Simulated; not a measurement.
A set of 12 reactions (isomerisation), with CCSD(T)/CBS values in kJ/mol:

| reaction | ΔE |
| --- | --- |
| `F[SiH2]CC[SiH3]` → `C[SiH](C)[SiH2]F` | -47.7 |
| `CC(N)N[SiH3]` → `CN(C)N[SiH3]` | 145.6 |
| `OCN[SiH2]F` → `C[Si](N)(O)F` | -266.2 |
| `COC(=O)C1CC1` → `CC(=O)CC(C)=O` | -54.7 |
| `F[SiH2]CC[SiH3]` → `CC[SiH2][SiH2]F` | 3.8 |
| `Cc1ccc(N)cc1` → `NCc1ccccc1` | 25.5 |
| `FC(F)[C@H](F)[C@@H](F)C(F)(F)F` → `FC(F)CC(F)(F)C(F)(F)F` | -37.3 |
| `NC#CO` → `C1=NCO1` | -81.3 |
| `Cc1ccc(N)cc1` → `Cc1ccncc1C` | 14.4 |
| `C=C[SiH2]S` → `CC([SiH3])=S` | 97.0 |
| `CCCCCC(C)C` → `CCCCC(C)CC` | 3.0 |
| `CCCCCC(C)C` → `CC(C)(C)C(C)(C)C` | -5.1 |

Gas-phase electronic energies from the program, PBE0-D4/def2-TZVP geometries. CBS: MP2 limit from def2 TZ/QZ plus the TZ coupled-cluster correction, frozen cores. DFT in def2-TZVPP. B3LYP here is the variant with VWN-RPA as its local correlation; programs differ in this. One conformer a species, not always the lowest.

Q: Give the mean, mean absolute and largest difference (level minus CCSD(T)/CBS, kJ/mol) for: PBE-D4, r2SCAN-D4, B3LYP-D4, ωB97X-V, ωB97M-V, PBE0, B3LYP, MP2/def2-TZVPP, SCS-MP2/def2-TZVPP, CCSD/def2-TZVPP, SCS-MP2/def2-QZVPP, HF/CBS(def2), MP2/CBS(def2), CCSD/CBS(def2). (Best estimate.)

A: the program gave:
| level | mean | mean absolute | largest |
| --- | --- | --- | --- |
| PBE-D4 | -0.2 | 7.8 | 18.4 |
| r2SCAN-D4 | -0.3 | 4.8 | 11.9 |
| B3LYP-D4 | 1.5 | 5.9 | 14.0 |
| ωB97X-V | 0.3 | 5.2 | -12.9 |
| ωB97M-V | 1.4 | 2.5 | 5.0 |
| PBE0 | 2.9 | 7.6 | 22.1 |
| B3LYP | 4.0 | 8.6 | 32.9 |
| MP2/def2-TZVPP | 0.4 | 4.2 | -10.3 |
| SCS-MP2/def2-TZVPP | 0.9 | 2.9 | 7.2 |
| CCSD/def2-TZVPP | 1.0 | 2.1 | 5.0 |
| SCS-MP2/def2-QZVPP | 1.3 | 1.9 | 6.0 |
| HF/CBS(def2) | 6.8 | 8.8 | 42.9 |
| MP2/CBS(def2) | 1.1 | 4.7 | -9.4 |
| CCSD/CBS(def2) | 1.7 | 2.1 | 7.1 |

The largest T1 diagnostic in the set is 0.016, for `CC([SiH3])=S` (customary mark 0.02).

CCSD(T)/CBS is a level of theory with its own doubt, and the functionals carry their triple-zeta basis error, so these figures describe this set and don't rank the functionals.

Wall times of runs on species here (7 to 26 atoms): PBE-D4/def2-TZVPP single point (21 runs), 1.2 to 11 s each on 2 to 8 threads, plus one NVIDIA H100 GPU for 9 of the runs; PBE0-D4/def2-TZVP vibrational analysis (13 runs), 39 s to 6.3 min each on 2 to 8 threads, plus one NVIDIA H100 GPU for 3 of the runs. They ran on various AMD EPYC, Arm Neoverse and Intel Xeon processors (where recorded). Some hosts and some GPUs were shared, so the times are rough. The program was a development build.
